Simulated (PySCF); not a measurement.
All values below come from PySCF with B3LYP-D3(BJ)/def2-TZVP // PBE0-D4/def2-SVP. Isolated molecules, 0 K electronic values unless said otherwise. One relaxed conformer stands for a flexible species; it need not be the lowest. B3LYP has the VWN-RPA correlation part, as in Gaussian. 

Reference species (SMILES): `C[O][In]([O]C)[N](C)C` (neutral, multiplicity 1).

LUMO: -1.80 eV
HOMO: -6.03 eV

Changed species: `C[N]([In]([N](C)C)[N](C)C)C` (3 of 3 OCH3 replaced by N(CH3)2; the reference has 1 of 3 OCH3 replaced by N(CH3)2).

Q: Predict the effect on the LUMO and HOMO.

A: the LUMO increases by 0.83 eV, to -0.97 eV; the HOMO rises by 0.59 eV, to -5.44 eV.
